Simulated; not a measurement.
Program: an electronic-structure code.

The input (input.yaml):

```yaml
crystal:
  periodic: [false, false, false]
  atoms:
    - { symbol: Ga, position_ang: [-1.75246, 0.354272, -0.04256] }
    - { symbol: H, position_ang: [-2.651847, -0.710352, 0.660045] }
    - { symbol: Cl, position_ang: [-1.580269, 0.489647, -2.199283] }
    - { symbol: Cl, position_ang: [-0.984313, 2.087892, 1.021135] }
    - { symbol: H, position_ang: [-0.035785, -0.81356, 0.25382] }
    - { symbol: Si, position_ang: [1.434199, -0.418979, 0.106585] }
    - { symbol: H, position_ang: [1.949788, -0.180049, 1.492526] }
    - { symbol: H, position_ang: [2.095847, -1.604653, -0.534657] }
    - { symbol: H, position_ang: [1.52484, 0.795881, -0.757611] }
magnetization:
  spin_polarized: true
  initial_magnetization: 1
basis:
  gaussian: { orbitals: def2-SVP }
hamiltonian:
  xc: pbe
  dispersion: d4
neb:
  order_check: false
  images: 2
  f_tol: 0.05
  max_iterations: 8
  climbing: true
  final_atoms:
    - { symbol: Ga, position_ang: [-0.64796324, 0.80673321, -0.42018839] }
    - { symbol: H, position_ang: [-1.82635612, -1.04547265, 1.12447856] }
    - { symbol: Cl, position_ang: [-1.74028778, 0.5063325, -2.27115845] }
    - { symbol: Cl, position_ang: [-1.68444235, 2.08265617, 1.00061075] }
    - { symbol: H, position_ang: [-1.69039321, -1.55310547, 0.55872671] }
    - { symbol: Si, position_ang: [1.55516328, -0.06719036, -0.04957043] }
    - { symbol: H, position_ang: [1.83288371, -0.13249627, 1.42533019] }
    - { symbol: H, position_ang: [1.6495646, -1.43986886, -0.65444921] }
    - { symbol: H, position_ang: [2.55183111, 0.84251073, -0.71377974] }
  initial_path:
    images:
      - { positions_ang: [[-1.75246, 0.354272, -0.04256], [-2.651847, -0.710352, 0.660045], [-1.580269, 0.489647, -2.199283], [-0.984313, 2.087892, 1.021135], [-0.035785, -0.81356, 0.25382], [1.434199, -0.418979, 0.106585], [1.949788, -0.180049, 1.492526], [2.095847, -1.604653, -0.534657], [1.52484, 0.795881, -0.757611]] }
      - { positions_ang: [[-1.30213206, 0.72492956, -0.32531391], [-1.60152864, -0.76623807, 0.63776853], [-2.09004058, 0.50139637, -2.14282255], [-1.69255863, 2.04714862, 1.0447743], [-0.10864241, -0.98106609, 0.53998693], [1.38828502, -0.27399866, 0.00925225], [1.61199596, -0.17595082, 1.45732472], [1.51386884, -1.56001559, -0.62119685], [2.28075249, 0.48389369, -0.59977341]] }
      - { positions_ang: [[-0.93396648, 0.87574996, -0.45119004], [-1.32636501, -0.87794495, 0.79257971], [-2.14338017, 0.50695821, -2.16678103], [-1.92593508, 2.04540334, 1.03793289], [-0.66017848, -1.22758124, 0.6416225], [1.42860645, -0.15673578, -0.04279956], [1.57302787, -0.16009991, 1.43492612], [1.36510804, -1.50508755, -0.66112759], [2.62308286, 0.49943693, -0.585163]] }
      - { positions_ang: [[-0.64796324, 0.80673321, -0.42018839], [-1.82635612, -1.04547265, 1.12447856], [-1.74028778, 0.5063325, -2.27115845], [-1.68444235, 2.08265617, 1.00061075], [-1.69039321, -1.55310547, 0.55872671], [1.55516328, -0.06719036, -0.04957043], [1.83288371, -0.13249627, 1.42533019], [1.6495646, -1.43986886, -0.65444921], [2.55183111, 0.84251073, -0.71377974]] }
```

Command:

```bash
$ dft run input.yaml --threads 2 --pin off --max-ram 3072MiB --backend cpu --events-out ev --progress --plain --runs-dir out
```

Task: Does this input run?

Result: The program refused the input.

```
Error: a molecule whose nuclei and cores have a total charge of 84 cannot have a net charge of 0 together with 1 unpaired electrons
```

Cost: the PBE-D4/def2-SVP path search behind this (9 atoms in its input) lasted 0.03 s of wall time on 2 threads of Intel Xeon 6975P-C (Granite Rapids). The host was shared with other jobs. The program was a development build.
